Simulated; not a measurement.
The numbers below are computed, except where a source is named.
Problem. Ionisation of neutral actinium, [Rn] 6d1 7s2, to Ac+, [Rn] 7s2, under several functionals. Scalar-relativistic Kohn-Sham, spin-polarised, spherical densities, finite nucleus; open shells are filled with parallel spins first (spin-orbit coupling, left out, can overturn this in heavy ions); a radial shooting solver on a logarithmic mesh with Libxc functionals. Known Delta-SCF values: B86b exchange with PBE correlation 5.253 eV; PBEsol 5.268 eV; exchange-only PBE 4.483 eV. What does XLYP give, and what is its highest occupied eigenvalue?

Solution. 5.048 eV by Delta-SCF; the 6d eigenvalue is -2.230 eV. NIST: 5.380 eV (measured).

Timing: 20 timed runs behind this took 0.27 to 0.37 s of wall time each (median 0.3 s), on one thread (processor not recorded).
